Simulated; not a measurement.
Reactions of CH₅AlTe, SMILES `[CH3][AlH][TeH]`.

Isolated molecules relaxed with PBE0-D4/def2-TZVP; ΔE leaves out vibrations. CCSD(T)/CBS adds triple-zeta CCSD(T) − MP2 to the extrapolated MP2 energy (def2 sets, frozen cores). This one scheme is used for every species. DFT in def2-TZVPP. def2 core potentials past Kr. For Br, Ge, Te outer-core shells are correlated without core-valence functions, which leaves a few kJ/mol of doubt a bond. Scalar relativity is left out up to krypton. Each species was taken in one conformer, which may not be the lowest.

```json
{"reaction": "`[CH3][AlH][TeH]` + `C=C(Cl)CF` → `C=[C](Cl)[AlH][CH3]` + `FC[TeH]`", "CCSD(T)/CBS(def2) (kcal/mol)": "31.7"}
{"reaction": "`[CH3][AlH][TeH]` + `C=[C](Cl)[AlH][F]` → `[CH3][AlH][AlH][F]` + `C=C(Cl)[TeH]`", "CCSD(T)/CBS(def2) (kcal/mol)": "43.1"}
{"reaction": "`[CH3][AlH][TeH]` + `C[SiH2]C[SiH2]F` → `[CH3][AlH][CH2][SiH2]F` + `C[SiH2][TeH]`", "CCSD(T)/CBS(def2) (kcal/mol)": "13.2"}
{"reaction": "`[CH3][AlH][TeH]` + `C=CC=C` → `C=CC(=C)[TeH]` + `[CH3][AlH2]`", "CCSD(T)/CBS(def2) (kcal/mol)": "38.9"}
{"reaction": "`[CH3][AlH][TeH]` + `NC[S][GeH3]` → `[CH3][AlH][S][GeH3]` + `NC[TeH]`", "CCSD(T)/CBS(def2) (kcal/mol)": "?"}
{"reaction": "`[CH3][AlH][TeH]` + `CNCS[SiH3]` → `CNC[TeH]` + `[CH3][AlH][S][SiH3]`", "CCSD(T)/CBS(def2) (kcal/mol)": "-1.6"}
{"reaction": "`[CH3][AlH][TeH]` + `C#CC[SiH3]` → `C#CC[TeH]` + `[CH3][AlH][SiH3]`", "CCSD(T)/CBS(def2) (kcal/mol)": "?"}
{"reaction": "`[CH3][AlH][TeH]` + `CBr` → `[CH3][AlH][CH2]Br` + H₂Te", "CCSD(T)/CBS(def2) (kcal/mol)": "31.2"}
{"reaction": "`[CH3][AlH][TeH]` + `BC=O` → `O=CB[TeH]` + `[CH3][AlH2]`", "CCSD(T)/CBS(def2) (kcal/mol)": "?"}
{"reaction": "`[CH3][AlH][TeH]` + `O[SiH](F)F` → `[CH3][AlH][O][SiH](F)F` + H₂Te", "CCSD(T)/CBS(def2) (kcal/mol)": "-10.3"}
```

**Question.** Fill in the missing values. (An estimate is asked.)

**Answer.** The calculation gave: `[CH3][AlH][TeH]` + `NC[S][GeH3]` → `[CH3][AlH][S][GeH3]` + `NC[TeH]`: -0.9 kcal/mol; `[CH3][AlH][TeH]` + `C#CC[SiH3]` → `C#CC[TeH]` + `[CH3][AlH][SiH3]`: +38.3 kcal/mol; `[CH3][AlH][TeH]` + `BC=O` → `O=CB[TeH]` + `[CH3][AlH2]`: +11.3 kcal/mol.

Largest T1 diagnostic: 0.021, for `BC=O`.

Wall times of runs on species here (3 to 14 atoms): PBE0-D4/def2-TZVPP single point (29 runs), 0.25 to 5.5 s each; PBE0-D4/def2-TZVP relaxation (29 runs), 1.4 s to 5.3 min each; CCSD(T)/def2-TZVPP single point (29 runs), 0.75 s to 15 min each; PBE0-D4/def2-TZVP vibrational analysis (21 runs), 1.5 s to 3.4 min each. They ran on 2 to 4 threads of various AMD EPYC, Arm Neoverse and Intel Xeon processors (where recorded). Some hosts were shared, and the program was a development build.
